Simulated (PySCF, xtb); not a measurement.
CH6O3Si2, SMILES O=CO[SiH2][SiH2]O. The values are those of a single conformer.

Harmonic wavenumbers (cm⁻¹) from xtb with GFN2-xTB at its own minimum, in rising order: 48, 52, 137, 147, 209, 251, 371, 424, 467, 479, 608, 617, 639, 697, 721, 755, 780, 806, 865, 924, 948, 1243, 1368, 1752, 2153, 2206, 2277, 2284, 2806, 3549.

**Question.** What does PBE-D3(BJ)/def2-SVP run with PySCF 2.14.0 give at its own minimum? (The exact figures need the calculation; the answer reports its results.)

**Answer.** 62, 80, 143, 158, 218, 279, 389, 425, 529, 572, 641, 683, 707, 760, 787, 825, 865, 899, 921, 1001, 1012, 1240, 1343, 1732, 2124, 2161, 2175, 2188, 2969, 3571. Paired by order, the mean absolute difference is 51 cm⁻¹ and the zero-point energies are 43.7 and 45.0 kcal/mol.
